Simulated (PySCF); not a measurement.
# Electron correlation in Rf⁹²⁺ (rutherfordium, charge +92)

Starting occupation: [Ne] 3s2. Computed with PySCF 2.14 in an even-tempered Gaussian basis (16 s from 15 bohr⁻², ratio 2.6; 15 p from 20 bohr⁻², ratio 2.6; 6 d from 20 bohr⁻², ratio 2.8; 4 f from 270 bohr⁻², ratio 2.8), with X2C-1e with screened-nucleus spin-orbit coupling, Gaussian nucleus. Frozen: 1s2; 10 electrons correlated; the 48 highest virtual spinors left out.

MP2 pair energies summed by pair of shells (mhartree):

```
       pair   energy  share (%)
3s1/2-3s1/2  -122.22       21.4
2p1/2-2p3/2  -114.92       20.1
2p3/2-2p3/2  -106.44       18.6
2p3/2-3s1/2   -61.64       10.8
2p3/2-2s1/2   -50.91        8.9
2p1/2-2s1/2   -33.63        5.9
2p1/2-2p1/2   -29.96        5.2
2p1/2-3s1/2   -23.41        4.1
2s1/2-2s1/2   -15.85        2.8
2s1/2-3s1/2   -12.50        2.2
```

Total MP2 correlation energy: -571.48 mhartree.

The virtual space was cut to 54 spinors, which keep -486.50 of the -571.48 mhartree of MP2 correlation.

```
level  correlation energy (mhartree)
 CCSD                        -526.84
```

Diagnostics: T1 = 4.5e-05, largest double amplitude 0.073.

Q: Is a single reference adequate?

A: Mostly. T1 lies below 0.03, but a double amplitude of this size points to a near-degeneracy that CCSD handles and MP2 describes poorly.

The coupled-cluster values are those of the cut space; adding the MP2 remainder, -84.98 mhartree, estimates the full space.

At this charge the one-electron X2C treatment keeps the bare 1/r₁₂, with no two-electron picture change or Breit term. The effect here is smaller than on the frozen 1s shell.
